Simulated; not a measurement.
Consider the formal exchange of groups at a B–N bond: `CB(N)C[SiH3]` + BH₃ → `BB(C)C[SiH3]` + NH₃.

Computed with an electronic-structure code on PBE0-D4/def2-TZVP structures; ΔE is electronic, products minus reactants. CCSD(T)/CBS is the MP2 limit (def2-TZVPP, def2-QZVPP) plus CCSD(T) − MP2 in def2-TZVPP, frozen cores. This one scheme is used for every species. DFT in def2-TZVPP. B3LYP here is the variant with VWN-RPA as its local correlation; programs differ in this. Each species was taken in one conformer, which may not be the lowest.

`CB(N)C[SiH3]`:

Cartesian coordinates in Å:
```
C -1.641 0.254 -0.957
B -0.625 -0.472 0.004
N -0.451 -1.858 -0.083
C 0.229 0.350 1.043
Si 1.847 0.915 0.288
H -2.080 -0.397 -1.718
H -1.166 1.097 -1.470
H -2.463 0.685 -0.375
H 0.181 -2.376 0.503
H -0.941 -2.427 -0.750
H -0.300 1.250 1.371
H 0.482 -0.232 1.937
H 1.612 1.673 -0.973
H 2.608 1.797 1.216
H 2.707 -0.257 -0.037
```

BH₃:

Z-matrix (Å, degrees):
```
B
H 1 1.193
H 1 1.193 2 120.0
H 1 1.193 2 120.0 3 180.0
```

`BB(C)C[SiH3]`:

```xyz
15

B     0.578    1.748   -1.040
B    -0.211    0.735    0.005
C    -0.172    1.047    1.551
C    -0.913   -0.571   -0.484
Si    0.330   -1.987   -0.425
H     0.017    2.686   -1.538
H     1.737    1.625   -1.333
H    -0.028    2.098    1.810
H     0.700    0.512    1.955
H    -1.045    0.665    2.089
H    -1.258   -0.543   -1.522
H    -1.745   -0.875    0.161
H    -0.327   -3.260   -0.827
H     1.463   -1.726   -1.351
H     0.876   -2.155    0.948
```

NH₃:

```xyz
4

N     0.276   -0.021    0.051
H     0.037   -0.374   -0.867
H    -0.271   -0.545    0.723
H    -0.042    0.939    0.093
```

```json
{"level": "PBE-D4", "ΔE (eV)": "1.29"}
{"level": "PBE0-D4", "ΔE (eV)": "1.35"}
{"level": "B3LYP-D4", "ΔE (eV)": "1.42"}
{"level": "PBE", "ΔE (eV)": "1.29"}
{"level": "PBE0", "ΔE (eV)": "1.35"}
{"level": "B3LYP", "ΔE (eV)": "1.42"}
{"level": "MP2/def2-QZVPP", "ΔE (eV)": "1.49"}
{"level": "HF/CBS(def2)", "ΔE (eV)": "1.55"}
```

Q: What does CCSD(T)/CBS give? (Best estimate.)

A: The calculation gave: +1.42 eV. The listed levels differ from it by -0.13, -0.07, 0.00, -0.13, -0.07, 0.00, 0.07, 0.13 eV.

Largest T1 diagnostic among the species: 0.011.

From PBE to PBE0 (25 % exact exchange), in def2-TZVPP and without D4, ΔE moves by +0.06 eV. In def2-TZVPP, CCSD(T) changes the Hartree–Fock value by −0.10 eV (the triples alone add −0.00 eV) and MP2 changes it by −0.04 eV.

CCSD(T)/CBS has its own doubt, a few kJ/mol and more with outer-core shells, so smaller differences from it don't rank the levels.

Wall times of runs on species here (4 to 15 atoms): PBE0-D4/def2-TZVPP single point (4 runs), 0.45 to 2.9 s each on 2 to 4 threads; PBE-D4/def2-TZVPP single point (4 runs), 0.65 to 2.5 s each on 2 to 4 threads; PBE0-D4/def2-TZVP relaxation (4 runs), 2 to 29 s each on 2 to 4 threads; CCSD(T)/def2-QZVPP single point (2 runs), 4.6 to 10 s each on 2 threads; MP2/def2-QZVPP single point (2 runs), 15 to 30 s each on 4 threads; CCSD(T)/def2-TZVPP single point (4 runs), 0.85 s to 6.9 min each on 2 to 4 threads. They ran on various AMD EPYC and Intel Xeon processors (where recorded). Some hosts were shared, and the program was a development build.
